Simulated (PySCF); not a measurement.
# A survey of 31P NMR shifts

- geometry: GFN2-xTB
- shieldings: GIAO PBE0/pcSseg-1
- code: PySCF 2.14.0 with density-fitted response routines
- rapidly exchanging positions averaged, in vacuum, one conformer, non-relativistic Hamiltonian

Shieldings were converted by a linear fit to measured shifts: 31P (scatter 18.1 ppm rms vs H3PO4, solution or neat liquid). A few per cent of atoms miss by over 2 rms, more outside the fitted compound classes.

(1) Give the 31P shifts of `O=Cc1cc(Cl)pcp1`, `N#Cc1occp1`, `O=Cc1ccpc(Cl)p1`, `CP(C)CP`.

(2) Match the shifts 227.6, 165.8, 136.5 ppm to `N#Cc1cocp1`, `OC/P=C\F`, `C/C=P/N(C)CC`.

Answers

(1) 
```
                                              compound                                         environment  δ (ppm)
[O:1]=[CH:2][c:3]1[cH:4][c:5]([Cl:6])[p:7][cH:8][p:9]1  P7: phosphorus bonded to 2 C, in a 6-membered ring    246.0
[O:1]=[CH:2][c:3]1[cH:4][c:5]([Cl:6])[p:7][cH:8][p:9]1  P9: phosphorus bonded to 2 C, in a 6-membered ring    241.0
                                            N#Cc1occp1      phosphorus bonded to 2 C, in a 5-membered ring    175.1
[O:1]=[CH:2][c:3]1[cH:4][cH:5][p:6][c:7]([Cl:8])[p:9]1  P6: phosphorus bonded to 2 C, in a 6-membered ring    245.1
[O:1]=[CH:2][c:3]1[cH:4][cH:5][p:6][c:7]([Cl:8])[p:9]1  P9: phosphorus bonded to 2 C, in a 6-membered ring    243.2
                   [CH3:1][P:2]([CH3:3])[CH2:4][PH2:5]                        P2: phosphorus bonded to 3 C    -37.7
                   [CH3:1][P:2]([CH3:3])[CH2:4][PH2:5]                     P5: phosphorus bonded to C, 2 H   -140.3
```

(2) 227.6: C/C=P/N(C)CC (phosphorus bonded to C, N); 165.8: OC/P=C\F (phosphorus bonded to 2 C); 136.5: N#Cc1cocp1 (phosphorus bonded to 2 C, in a 5-membered ring).

Run times: 7 timed runs behind this (PBE0/pcSseg-1 NMR shielding; inputs of 9 to 19 atoms) needed 12 s to 1.7 min of wall time each (median 34 s), on one thread of Arm Neoverse V1 (where recorded). Some hosts were shared, so the times are rough.
